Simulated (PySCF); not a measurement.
Identify the unknown among the candidates.

All candidates are C4H14OSSi2.

| technique | computed result |
| --- | --- |
| Rotational structure | rotational constants A, B, C: 3.195, 0.458, 0.421 GHz [GFN2-xTB] |
| 13C NMR | chemical shifts (computed TMS as zero) by class: 12.9 (1 C), 9.2 (1 C), 8.7 (1 C), -8.9 (1 C) ppm [GIAO PBE0/pcSseg-1] |
| NMR, other nuclei | isotropic shieldings of nuclei other than C and H, by class: 300 (1 O), 342 (1 Si), 389 (1 Si), 640 (1 S) ppm [GIAO PBE0/pcSseg-1] |
| Dipole | 0.98 D [PBE0/pcSseg-1] |
| 1H NMR | chemical shifts (computed TMS as zero) by class: 5.10 (1 H), 4.46 (1 H), 4.09 (1 H), 2.13 (1 H), 1.81 (1 H), 1.18 (3 H), 0.84 (1 H), 0.79 (1 H), 0.73 (1 H), 0.29 (3 H) ppm [GIAO PBE0/pcSseg-1] |

Electronic properties: PySCF, gas phase, density fitting. Levels stand in brackets. The structure is a single GFN2-xTB conformer in the gas phase; no vibrational or solvent corrections. Each NMR value is the plain mean over a class of atoms that symmetry, rotation or inversion makes alike.

**Question.** Which candidate is it?
A. `CC[Si@@H](O)SC[SiH2]C`
B. `CC[Si@@](O)(C[SiH3])SC`
C. `CC(C)[C@@H]([SiH3])O[SiH2]S`

**Answer.** A. It is `CC[Si@@H](O)SC[SiH2]C`. Numbering: `[CH3:1][CH2:2][Si@@H:3]([OH:4])[S:5][CH2:6][SiH2:7][CH3:8]`. Its formula, C4H14OSSi2, gives 0 degrees of unsaturation, so no ring and no π bond. 4 carbons fall into 4 classes; from least to most shielded: sp3 carbon bound to silicon [C2] (12.9 ppm), methyl carbon [C1] (9.2 ppm), sp3 carbon bound to sulfur [C6] (8.7 ppm), Si-methyl carbon [C8] (-8.9 ppm). Hydrogen classes from least to most shielded: 1 H on an oxygen-bound silicon, Si3 (5.10 ppm), 1 H on an SiH2 silicon, Si7 (4.46 ppm), 1 H on an SiH2 silicon, Si7 (4.09 ppm), 1 H on an sp3 carbon bound to sulfur, C6 (2.13 ppm), 1 H on an sp3 carbon bound to sulfur, C6 (1.81 ppm), 3 H on a methyl carbon, C1 (1.18 ppm), 1 H on a silanol oxygen, O4 (0.84 ppm), 1 H on an sp3 carbon bound to silicon, C2 (0.79 ppm), 1 H on an sp3 carbon bound to silicon, C2 (0.73 ppm), 3 H on an Si-methyl carbon, C8 (0.29 ppm, a mean of values up to 0.7 ppm apart in this geometry). The other shieldings belong to: 300 ppm, silanol oxygen [O4]; 342 ppm, oxygen-bound silicon [Si3]; 389 ppm, SiH2 silicon [Si7]; 640 ppm, sulfur bonded to C and Si [S5]. The optimised geometry has point group C1 and is an asymmetric top.

The others, at the same levels:
- `CC[Si@@](O)(C[SiH3])SC` fails: its computed 1H shifts are 4.02 (3 H), 2.14 (3 H), 1.16 (1 H), 0.97 (3 H), 0.89 (1 H), 0.76 (1 H), 0.39 (1 H), -0.27 (1 H) ppm, rotational constant A is 1.396 GHz (against 3.195 GHz) and smallest rotational constant is 0.636 GHz (against 0.421 GHz).
- `CC(C)[C@@H]([SiH3])O[SiH2]S` fails: its computed 13C shifts are 74.7 (1 C), 37.7 (1 C), 21.5 (1 C), 19.7 (1 C) ppm, 1H shifts are 5.49 (1 H), 5.47 (1 H), 4.03 (1 H), 3.82 (3 H), 1.94 (1 H), 1.16 (3 H), 0.97 (3 H), 0.35 (1 H) ppm and rotational constant A is 1.840 GHz (against 3.195 GHz).

Each candidate is one conformer, not necessarily the lowest. Dipoles, sizes and rotational constants follow the conformer. The torsions of the flexible species, by atom-mapped SMILES:
- `[CH3:1][CH2:2][Si@@:3]([OH:4])([CH2:5][SiH3:6])[S:7][CH3:8]`: C1–C2–Si3–O4 -173°, C2–Si3–C5–Si6 -58°, C2–Si3–S7–C8 174°, H–O4–Si3–C2 -54°
- `[CH3:1][CH:2]([CH3:3])[C@@H:4]([SiH3:5])[O:6][SiH2:7][SH:8]`: C1–C2–C4–Si5 71°, C2–C4–O6–Si7 59°, C4–O6–Si7–S8 174°, H–S8–Si7–O6 -22°

The conformers of `CC[Si@@H](O)SC[SiH2]C` aren't listed.

Cost: 3 timed runs behind this (PBE0/pcSseg-1 NMR shielding; inputs of 22 atoms) took 53 to 96 s of wall time each, on one thread of Arm Neoverse N1 or Arm Neoverse V1. The hosts were shared, so the times are rough.
